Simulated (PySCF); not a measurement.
# Correlation energy of At⁴⁹⁺ (astatine, charge +49)

Starting occupation: [Kr]. Calculation: PySCF 2.14, in an even-tempered Gaussian basis (18 s from 3 bohr⁻², ratio 2.6; 16 p from 3.9 bohr⁻², ratio 2.6; 11 d from 3.9 bohr⁻², ratio 2.6; 5 f from 4.1 bohr⁻², ratio 2.8); X2C-1e with screened-nucleus spin-orbit coupling, Gaussian nucleus. Frozen: [Ar] 3d10; 8 electrons correlated; the 114 highest virtual spinors left out.

MP2 pair energies summed by pair of shells (mhartree):

| pair | energy | share (%) |
| --- | --- | --- |
| 4p3/2-4p3/2 | -131.73 | 40.3 |
| 4p1/2-4p3/2 | -107.92 | 33.0 |
| 4p3/2-4s1/2 | -32.01 | 9.8 |
| 4p1/2-4p1/2 | -27.64 | 8.5 |
| 4p1/2-4s1/2 | -16.16 | 4.9 |
| 4s1/2-4s1/2 | -11.53 | 3.5 |

Total MP2 correlation energy: -326.99 mhartree.

The virtual space was cut to 74 spinors, which keep -323.12 of the -326.99 mhartree of MP2 correlation.

```json
{"level": "CCSD", "correlation energy (mhartree)": "-342.70"}
{"level": "(T)", "correlation energy (mhartree)": "-1.84"}
{"level": "CCSD(T)", "correlation energy (mhartree)": "-344.54"}
```

Diagnostics: T1 = 0.00012, largest double amplitude 0.032.

Task: Is a single reference adequate?

Result: Yes: T1 lies below 0.03 and no double amplitude reaches 0.07.

At this charge the one-electron X2C treatment keeps the bare 1/r₁₂, with no two-electron picture change or Breit term. The effect here is smaller than on the frozen 1s shell.

Timing: of two timed runs behind this, the shorter took 5.2 s of wall time and the longer 87 s, on one thread of Arm Neoverse V1. The hosts were shared, so the times are rough. Work shared with other runs, such as the integrals, isn't counted.
